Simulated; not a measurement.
Harmonic frequencies (cm⁻¹) at PBE0-D4/def2-TZVP from the program: 142, 152, 185, 386, 432, 474, 563, 589, 600, 673, 686, 749, 802, 899, 944, 1272, 1442, 1445, 2224, 2227, 2242, 3051, 3134, 3152.

Problem. Which molecule is it?
A. `[SiH3][SiH]1CS1`
B. `C[SiH]1[SiH2]S1`
C. `S[SiH]1C[SiH2]1`
D. `[SiH3]C1[SiH2]S1`

Solution. B.

Wall times of runs on species here: PBE0-D4/def2-TZVP vibrational analysis (4 runs), 1.9 to 3.8 min each. They ran on 2 threads of various AMD EPYC, Arm Neoverse and Intel Xeon processors. Shared hosts; development build.
